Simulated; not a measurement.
Basis sets compared for Ge(vinyl)3(tBu) (C₁₀H₁₈Ge). The state is a singlet with charge 0. Geometry PBE-D4/def2-SVP. The program on 4 threads of AMD EPYC 9R45 on a shared host; times are rough, and most runs start from earlier orbitals.

```xyz
29

Ge    0.301   -0.391    0.242
C    -0.565   -2.141    0.069
C    -0.563   -2.881   -1.057
H    -1.107   -2.528    0.953
H    -0.033   -2.552   -1.969
H    -1.084   -3.853   -1.121
C     1.769   -0.228   -1.046
C     2.598   -1.237   -1.375
H     1.938    0.762   -1.511
H     2.485   -2.248   -0.946
H     3.431   -1.104   -2.089
C     1.009   -0.210    2.061
C     2.313   -0.024    2.340
H     0.290   -0.259    2.901
H     3.073    0.026    1.542
H     2.683    0.081    3.377
C    -1.056    1.055   -0.092
C    -2.218    0.874    0.897
C    -1.560    0.918   -1.535
C    -0.382    2.418    0.122
H    -2.993    1.657    0.733
H    -2.715   -0.111    0.775
H    -1.885    0.960    1.952
H    -2.026   -0.073   -1.715
H    -0.742    1.043   -2.275
H    -2.327    1.694   -1.756
H     0.459    2.584   -0.584
H     0.020    2.525    1.150
H    -1.112    3.243   -0.041
```

Binding counts from free atoms (Ge triplet, C triplet, H doublet) in the same basis, without a counterpoise term.

```
           level  functions  energy (Eh)  HOMO (eV)  LUMO (eV)  binding per atom (eV)  wall time
 PBE-D4/def2-SVP        262   -2467.4514      -5.83      -1.27                   4.34      1.9 s
PBE0-D4/def2-SVP        262   -2467.5722      -6.95      -0.30                   4.28      3.5 s
```

**Question.** Estimate the rows for PBE-D4/def2-TZVP, PBE0-D4/def2-TZVP (with forces).

**Answer.** 
```
                          level  functions  energy (Eh)  HOMO (eV)  LUMO (eV)  binding per atom (eV)  wall time
               PBE-D4/def2-TZVP        466   -2468.1372      -5.91      -1.45                   4.30      3.9 s
PBE0-D4/def2-TZVP (with forces)        466   -2468.2470      -6.99      -0.47                   4.24       15 s
```
